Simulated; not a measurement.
H5InO (SMILES O.[InH3]) moved off its minimum; all values from the program, cores frozen in correlated methods. Elements past Kr take the def2 small-core potentials, without spin–orbit coupling.
(charge 0, multiplicity 1)
```xyz
7

In    -0.33393     0.07173    -0.13942
H     -0.85107     0.54364     1.64991
H      0.39478     1.31379    -1.03164
H     -0.77941    -1.15266    -0.99607
O      1.86573    -0.97646     0.44977
H      2.57707    -0.35087    -0.17050
H      1.89981    -1.61934     0.02008
```

Forces at HF/def2-TZVPP (eV/Å):

```json
[
 {"atom": "In1", "Fx": "0.214", "Fy": "2.504", "Fz": "3.477"},
 {"atom": "H2", "Fx": "0.344", "Fy": "-0.507", "Fz": "-1.547"},
 {"atom": "H3", "Fx": "0.435", "Fy": "0.704", "Fz": "-0.327"},
 {"atom": "H4", "Fx": "-1.057", "Fy": "-2.669", "Fz": "-1.494"},
 {"atom": "O5", "Fx": "3.361", "Fy": "19.074", "Fz": "6.042"},
 {"atom": "H6", "Fx": "-3.742", "Fy": "-2.866", "Fz": "3.725"},
 {"atom": "H7", "Fx": "0.445", "Fy": "-16.239", "Fz": "-9.876"}
]
```

**Question.** Give the forces (eV/Å), the total energy and the dipole at CCSD(T)/def2-TZVPPD.

**Answer.** 
| atom | Fx | Fy | Fz |
|---|---|---|---|
| In1 | 0.235 | 2.427 | 3.421 |
| H2 | 0.307 | -0.444 | -1.318 |
| H3 | 0.507 | 0.798 | -0.419 |
| H4 | -1.063 | -2.765 | -1.599 |
| O5 | 2.501 | 19.242 | 7.486 |
| H6 | -3.051 | -2.309 | 2.991 |
| H7 | 0.564 | -16.949 | -10.563 |
Energy -267.2904 hartree, dipole 3.45 D.
